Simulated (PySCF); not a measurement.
The numbers below are computed, except where a source is named.
# Si2GeH8NO2

Si2GeH8NO2 is a small molecule (built as: Ge site whose three back bonds go to OSiH3, NHSiH3, OH), neutral, doublet. The structure, one conformer, was relaxed in the gas phase by PBE0-D3(BJ)/def2-SVP. No frequency run checks that it is a minimum.

SMILES: [OH][Ge]([NH][SiH3])[O][SiH3]

```csv
atom,x (Å),y (Å),z (Å)
Ge1,0.583,-0.565,-1.329
O2,-1.086,-1.039,-0.896
Si3,-1.965,-1.125,0.513
N4,1.102,0.909,-0.374
Si5,1.520,0.983,1.315
O6,0.499,0.066,-2.990
H7,-3.383,-1.411,0.154
H8,-1.898,0.164,1.269
H9,-1.454,-2.215,1.401
H10,1.337,1.692,-0.982
H11,0.802,2.100,2.002
H12,2.986,1.164,1.558
H13,1.094,-0.323,1.903
H14,-0.142,-0.414,-3.528
```

EPR values by unrestricted B3LYP, IGLO-III on N O Si, def2-TZVP-core on Ge, pcH-1 on H (-core: s and p functions uncontracted, three tight s functions added).

Task: Predict g and the largest hyperfine couplings. Where does the spin sit?

Result: g = 1.9963, 1.9991, 2.0025. The spin sits on Ge1 (67 %, bonded to 1 N + 2 O) by Mulliken populations.
| atom | isotope | isotropic (MHz) | dipolar, principal values (MHz) |
| --- | --- | --- | --- |
| Ge1 | 73Ge | -446.1 | -41.2, 20.5, 20.7 |
| O2 | 17O | -77.7 | -35.8, 17.8, 18.0 |
| O6 | 17O | -32.3 | -40.6, 20.0, 20.6 |
| N4 | 14N | 41.1 | -7.6, -7.2, 14.8 |
| H14 | 1H | -9.1 | -10.9, -3.2, 14.2 |
| H10 | 1H | 2.7 | -9.9, -1.7, 11.6 |

Task: How do the isotropic couplings move with BHandHLYP?

Result: Ge1 -446.1 to -469.3 MHz, O2 -77.7 to -80.3 MHz, O6 -32.3 to -37.0 MHz, N4 41.1 to 42.3 MHz.

Hyperfine couplings lack scalar relativity, which matters from Cu on.

The 2 runs behind this took 8.2 min in all, one thread each of Intel Xeon Platinum 8259CL on a shared host, launched as `OMP_NUM_THREADS=1 python cluster_run.py task.json out`.
